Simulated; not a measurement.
`C=N/C=N/[SiH3]` + `[CH3][Mg][OH]` → `[CH3][Mg][O][SiH3]` + `C=NC=N`  (ligand exchange at the Si–N bond)

Computed with an electronic-structure code on PBE0-D4/def2-TZVP structures; ΔE is electronic, products minus reactants. CCSD(T)/CBS is the MP2 limit (def2-TZVPP, def2-QZVPP) plus CCSD(T) − MP2 in def2-TZVPP, frozen cores. DFT in def2-TZVPP. B3LYP here is the variant with VWN-RPA as its local correlation; programs differ in this. For Mg outer-core shells are correlated without core-valence functions, which leaves a few kJ/mol of doubt a bond. Each species was taken in one conformer, which may not be the lowest.

`C=N/C=N/[SiH3]`:

Cartesian coordinates in Å:
```
C 1.743 -0.622 -1.654
N 1.832 -0.060 -0.530
C 0.721 -0.030 0.307
N -0.404 0.413 -0.052
Si -1.766 0.565 1.010
H 0.835 -1.137 -1.985
H 2.596 -0.598 -2.330
H 0.964 -0.374 1.323
H -1.471 0.064 2.387
H -2.159 1.995 1.088
H -2.890 -0.217 0.436
```

`[CH3][Mg][OH]`:

Cartesian coordinates in Å:
```
C 1.062 0.189 0.820
Mg -0.562 -0.101 -0.435
O -1.943 -0.350 -1.504
H 1.754 0.935 0.417
H 1.629 -0.735 0.965
H 0.750 0.538 1.809
H -2.690 -0.476 -2.072
```

`[CH3][Mg][O][SiH3]`:

```xyz
10

C    -0.748   -1.638   -2.182
Mg   -0.201   -0.441   -0.586
O     0.276    0.601    0.801
Si    0.700    1.534    2.043
H    -0.114   -2.527   -2.252
H    -0.664   -1.103   -3.133
H    -1.783   -1.981   -2.091
H     2.147    1.900    1.985
H    -0.080    2.807    2.065
H     0.467    0.848    3.349
```

`C=NC=N`:

Cartesian coordinates in Å:
```
C 1.126 -0.414 -0.746
N 0.116 0.327 -0.569
C -0.628 0.091 0.601
N -1.657 0.741 0.922
H 1.423 -1.201 -0.041
H 1.741 -0.277 -1.633
H -0.274 -0.713 1.260
H -1.847 1.445 0.206
```

```tsv
level	ΔE (kJ/mol)	difference from CCSD(T)/CBS
PBE-D4	-73.9	13.4
r2SCAN-D4	-81.2	6.1
PBE0-D4	-78.6	8.7
B3LYP-D4	-80.6	6.7
ωB97X-V	-80.9	6.4
ωB97M-V	-80.8	6.5
B2PLYP	-84.6	2.7
PBE	-76.2	11.1
r2SCAN	-82.0	5.3
PBE0	-80.7	6.6
B3LYP	-84.2	3.1
HF/def2-TZVPP	-96.7	-9.4
MP2/def2-TZVPP	-82.7	4.6
SCS-MP2/def2-TZVPP	-87.3	0.0
CCSD/def2-TZVPP	-89.9	-2.6
CCSD(T)/def2-TZVPP	-88.7	-1.4
HF/def2-QZVPP	-97.7	-10.4
MP2/def2-QZVPP	-82.3	5.0
SCS-MP2/def2-QZVPP	-86.8	0.5
HF/CBS(def2)	-97.9	-10.6
MP2/CBS(def2)	-81.3	6.0
CCSD/CBS(def2)	-88.5	-1.2
CCSD(T)/CBS	-87.3	0
```

Largest T1 diagnostic among the species: 0.015.

From PBE to PBE0 (25 % exact exchange), in def2-TZVPP and without D4, ΔE moves by −4.5 kJ/mol. In def2-TZVPP, CCSD(T) changes the Hartree–Fock value by +8.0 kJ/mol (the triples alone add +1.3 kJ/mol) and MP2 changes it by +14.0 kJ/mol.

CCSD(T)/CBS has its own doubt, a few kJ/mol and more with outer-core shells, so smaller differences from it don't rank the levels.

Wall-clock times of runs on species here (7 to 11 atoms): PBE0-D4/def2-TZVPP single point (4 runs), 0.7 to 2.7 s each; B3LYP-D4/def2-TZVPP single point (4 runs), 0.9 to 4.7 s each; B97M-V/def2-TZVPP single point (3 runs), 2.2 to 7.5 s each; wB97M-V/def2-TZVPP single point (4 runs), 2.8 to 12 s each; MP2/def2-QZVPP single point (4 runs), 3.4 to 21 s each; PBE0-D4/def2-TZVP vibrational analysis (3 runs), 21 s to 2.2 min each. They ran on 2 to 4 threads of Arm Neoverse V1 or Arm Neoverse V2 (where recorded). Some hosts were shared, and the program was a development build.
